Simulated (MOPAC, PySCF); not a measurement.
[Hf(F)3(OCH3)], neutral singlet in the gas phase. 

Cartesian coordinates (Å):
```xyz
9

Hf    -0.0910    -0.0191    -0.0840
F     -0.3678    -1.7728     0.6646
F     -1.2061     0.2070    -1.6391
F      1.7602     0.1933    -0.5749
O     -0.5530     1.3042     1.2216
C     -0.8933     2.2687     2.1771
H     -0.0511     2.9768     2.3380
H     -1.1351     1.7891     3.1509
H     -1.7803     2.8528     1.8477
```
Charge 0, spin multiplicity 1.

All levels are single points at this geometry (PBE-D3(BJ)/def2-SVP); Pople sets use spherical d functions. Orbital energies aren't observables, and empty levels follow the basis.

TPSSh-D3(BJ)/def2-TZVP in PySCF gives gap (eV) = 7.49.

### Question
Estimate the gap (eV) from each of these levels: B3LYP-D3(BJ)/def2-TZVP in PySCF; PBE-D3(BJ)/def2-TZVP in PySCF; B3LYP/LANL2DZ in PySCF; M06-2X/6-31G* (LANL2DZ on Hf) in PySCF; PBE/6-31G* (LANL2DZ on Hf) in PySCF; SVWN5/6-31G* (LANL2DZ on Hf) in PySCF; PM6 in MOPAC; PM7 in MOPAC.

### Answer

| level | gap (eV) |
|---|---|
| B3LYP-D3(BJ)/def2-TZVP in PySCF | 7.96 |
| PBE-D3(BJ)/def2-TZVP in PySCF | 6.25 |
| B3LYP/LANL2DZ in PySCF | 8.01 |
| M06-2X/6-31G* (LANL2DZ on Hf) in PySCF | 10.80 |
| PBE/6-31G* (LANL2DZ on Hf) in PySCF | 6.34 |
| SVWN5/6-31G* (LANL2DZ on Hf) in PySCF | 6.24 |
| PM6 in MOPAC | 9.29 |
| PM7 in MOPAC | 11.94 |
